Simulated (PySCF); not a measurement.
Identify the unknown among the candidates.

All candidates are C6H11N.

| technique | computed result |
| --- | --- |
| UV, first state | lowest singlet excitation: 4.98 eV (249 nm, f = 0.001) [TDDFT CAM-B3LYP/def2-SVPD] |
| Dipole | 1.37 D [CAM-B3LYP/def2-SVPD] |
| Rotational structure | rotational constants A, B, C: 5.947, 1.833, 1.562 GHz [PBE0-D3(BJ)/def2-SVP] |
| UV, strongest line | among the 6 lowest singlet transitions: S3 at 7.71 eV (161 nm, f = 0.292) [TDDFT CAM-B3LYP/def2-SVPD] |
| Polarisability | 78.5 au [CAM-B3LYP/def2-SVPD] |

The electronic properties come from PySCF, for the isolated species, density fitting. Levels stand in brackets. Isolated species at its PBE0-D3(BJ)/def2-SVP geometry (one conformer only).

Problem. Which candidate is it?
A. `C=CCN=C(C)C`
B. `C=NC1CCCC1`
C. `C=CN1CCCC1`

Solution. B. It is `C=NC1CCCC1`. Numbering: `[CH2:1]=[N:2][CH:3]1[CH2:4][CH2:5][CH2:6][CH2:7]1`. Its formula, C6H11N, gives 2 degrees of unsaturation: 1 ring and 1 π bond in the structure found. The optimised geometry has point group C1 and is an asymmetric top.

The others, at the same levels:
- `C=CN1CCCC1` fails: its computed lowest singlet excitation is 5.20 eV (239 nm, f = 0.040) (against 4.98 eV), static isotropic polarisability is 82.2 au (against 78.5 au) and dipole moment is 2.19 D (against 1.37 D).
- `C=CCN=C(C)C` fails: its computed lowest singlet excitation is 5.19 eV (239 nm, f = 0.002) (against 4.98 eV), strongest line among the 6 lowest singlet transitions is S6 at 7.43 eV (167 nm, f = 0.562) (against S3 at 7.71 eV) and static isotropic polarisability is 84.1 au (against 78.5 au).

Each candidate is one conformer, not necessarily the lowest. Dipoles, sizes and rotational constants follow the conformer. The torsions of the flexible species, by atom-mapped SMILES:
- `[CH2:1]=[CH:2][CH2:3][N:4]=[C:5]([CH3:6])[CH3:7]`: C1–C2–C3–N4 138°, C2–C3–N4–C5 -152°

The conformers of `C=NC1CCCC1` and `C=CN1CCCC1` aren't listed.

Wall time of the runs with 18 atoms in the input: PBE0-D3(BJ)/def2-SVP geometry optimisation, 1.9 min; TDDFT CAM-B3LYP/def2-SVPD (3 runs), 75 s to 2.1 min each. They ran on one thread (processor not recorded). Each time covers all that its run computed.
